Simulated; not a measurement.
Neutral oganesson, 118 electrons, occupied as [Rn] 5f14 6d10 7p6 7d2 (a chosen configuration; the ground configuration is not known).

All-electron calculation, Dirac Kohn-Sham, BP86, spin-unpolarised, spherical densities, point nucleus; open shells fill j = l - 1/2 first. Program: a radial shooting solver on a logarithmic mesh with Libxc functionals.

Energy parts (hartree):
total: -55200.9475
kinetic: 88820.0679
electron-nucleus: -162303.5369
Hartree: 19080.0607
exchange-correlation: -797.5391

Orbitals (lengths in bohr, moments of r in powers of bohr):
orbital	occ.	eigenvalue (hartree)	<r^4>
1s1/2	2	-8264.784	4.168e-08
2s1/2	2	-1729.541	4.787e-06
2p1/2	2	-1674.761	2.449e-06
2p3/2	4	-1124.797	9.233e-06
3s1/2	2	-469.2739	0.0001777
3p1/2	2	-445.8243	0.0001432
3p3/2	4	-311.3228	0.0003712
3d3/2	4	-280.7303	0.0002204
3d5/2	6	-259.8209	0.0002757
4s1/2	2	-138.4114	0.003337
4p1/2	2	-127.4379	0.003215
4p3/2	4	-88.41446	0.007213
4d3/2	4	-73.34302	0.006691
4d5/2	6	-67.55135	0.008012
4f5/2	6	-47.86744	0.006274
4f7/2	8	-46.13450	0.006817
5s1/2	2	-38.59453	0.04652
5p1/2	2	-33.69836	0.05043
5p3/2	4	-22.08170	0.1102
5d3/2	4	-15.55224	0.1381
5d5/2	6	-14.00672	0.1658
5f5/2	6	-6.17029	0.2852
5f7/2	8	-5.81100	0.3127
6s1/2	2	-8.59863	0.6950
6p1/2	2	-6.72847	0.8790
6p3/2	4	-3.94217	2.152
6d3/2	4	-1.81670	4.609
6d5/2	6	-1.55393	5.868
7s1/2	0	-1.34425	16.02
7p1/2	2	-0.83140	28.00
7p3/2	4	-0.40913	92.46
7d3/2	2	-0.04793	1643
7d5/2	0	-0.03683	2553

The highest occupied level is 7d3/2 at -1.304 eV. The configuration is held as typed, so some empty levels lie below it. Summed over all electrons, <r^2> = 138.5 bohr^2, which gives a Langevin (diamagnetic) susceptibility term of -110 x 10^-6 cm^3/mol.

Run time: the run behind this took 0.33 s of wall time on one thread of Arm Neoverse N1. The host was shared with other jobs, which can slow a run.
